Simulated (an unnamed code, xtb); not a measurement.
One start, two levels: Cl3Ge (intended: SMILES [Cl][Ge]([Cl])[Cl]), every atom displaced at random, sigma 0.10 A.

```xyz
4

Cl     1.1729    -1.4489     0.5923
Ge     0.2917     0.3775     0.4634
Cl    -1.8780    -0.1255     0.7045
Cl     0.4133     1.1970    -1.7602
```
Charge 0, spin multiplicity 2.

With GFN2-xTB as run in xtb 6.7.1 the first stationary point (minimum) lies 22.16 kJ/mol below the start; the intended bonds are there; point group C3v.

### Question
What does PBE0/def2-TZVP, unrestricted as run in the unnamed code give from the same start?

### Answer
The same connectivity: the first stationary point (minimum) lies 47.1 kJ/mol below the start; the intended bonds are there; point group C3v.
Distances (Å): Cl1–Ge2 2.149, Ge2–Cl3 2.149, Ge2–Cl4 2.149; angles (°): Cl1–Ge2–Cl3 108.7, Cl1–Ge2–Cl4 108.7, Cl3–Ge2–Cl4 108.7. GFN2-xTB: This xTB method has no spin polarisation; the multiplicity only sets the occupations.
PBE0: <S²> = 0.75. Bonds are judged by distance (1.2 times the sum of covalent radii, 1.32 for bridging hydrogen, 1.5 where pieces are held stiffly; atoms across a flat four-ring of two O, N, S or halogen bridges, and doubly bridged s-block atoms, are not joined).
